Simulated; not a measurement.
`N#CC[SiH3]` + `CCO` → `CCOCC#N` + SiH₄  (substitution at a C–Si bond)

Gas-phase electronic energies from the program, PBE0-D4/def2-TZVP geometries. CCSD(T)/CBS is the MP2 limit (def2-TZVPP, def2-QZVPP) plus CCSD(T) − MP2 in def2-TZVPP, frozen cores. This one scheme is used for every species. DFT in def2-TZVPP. B3LYP here is the variant with VWN-RPA as its local correlation; programs differ in this. One conformer a species, not always the lowest.

```tsv
level	ΔE (kJ/mol)	difference from CCSD(T)/CBS
PBE-D4	82.6	-2.6
r2SCAN-D4	83.6	-1.6
PBE0-D4	85.4	0.2
B3LYP-D4	79.7	-5.5
ωB97X-V	78.3	-6.9
ωB97M-V	82.5	-2.7
B2PLYP	82.8	-2.4
PBE	84.6	-0.6
r2SCAN	84.5	-0.7
PBE0	87.2	2.0
B3LYP	82.3	-2.9
HF/def2-TZVPP	78.7	-6.5
MP2/def2-TZVPP	86.9	1.7
SCS-MP2/def2-TZVPP	81.6	-3.6
CCSD/def2-TZVPP	81.1	-4.1
CCSD(T)/def2-TZVPP	79.8	-5.4
HF/def2-QZVPP	79.3	-5.9
MP2/def2-QZVPP	90.2	5.0
SCS-MP2/def2-QZVPP	85.1	-0.1
HF/CBS(def2)	79.4	-5.8
MP2/CBS(def2)	92.3	7.1
CCSD/CBS(def2)	86.5	1.3
CCSD(T)/CBS	85.2	0
```

Largest T1 diagnostic among the species: 0.013.

CCSD(T)/CBS has its own doubt, a few kJ/mol and more with outer-core shells, so smaller differences from it don't rank the levels.

Wall times of runs on species here (5 to 13 atoms): PBE-D4/def2-TZVPP single point (4 runs), 0.6 to 8 s each on 2 threads, plus one NVIDIA H100 GPU for one of the runs; PBE0-D4/def2-TZVP vibrational analysis (3 runs), 9 to 93 s each on 2 threads. They ran on AMD EPYC 7B13 or AMD EPYC 7R13 (where recorded). Some hosts and some GPUs were shared, and the program was a development build.
